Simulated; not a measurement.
Consider the ligand exchange at the Si–S bond: `CO[Si](OC)(OC)SC` + CH₃OH → `CO[Si](OC)(OC)OC` + CH₃SH.

Gas-phase electronic energies from the program, PBE0-D4/def2-TZVP geometries. CCSD(T)/CBS is the MP2 limit (def2-TZVPP, def2-QZVPP) plus CCSD(T) − MP2 in def2-TZVPP, frozen cores. This one scheme is used for every species. DFT in def2-TZVPP. One conformer a species, not always the lowest.

```
    level  ΔE (eV)
     BLYP    -0.59
CAM-B3LYP    -0.67
```

**Question.** What does CCSD(T)/CBS give? (Best estimate.)

**Answer.** Computed: -0.53 eV. The listed levels differ from it by -0.06, -0.14 eV.

Largest T1 diagnostic among the species: 0.011.

In def2-TZVPP, CCSD(T) changes the Hartree–Fock value by +0.22 eV (the triples alone add +0.05 eV) and MP2 changes it by +0.28 eV. The D4 term adds +0.08 eV with B3LYP and +0.05 eV with PBE0; it sums over pairs of atoms, weighted by their polarisabilities, and B3LYP, whose exchange is more repulsive, gets the larger term.

B3LYP here is the variant with VWN-RPA as its local correlation; programs differ in this.

CCSD(T)/CBS has its own doubt, a few kJ/mol and more with outer-core shells, so smaller differences from it don't rank the levels.

Wall times of runs on species here: CCSD(T)/def2-QZVPP single point (2 runs), 14 to 87 s each. They ran on 2 to 4 threads of Intel Xeon 6975P-C (where recorded). Some shared hosts; development build.
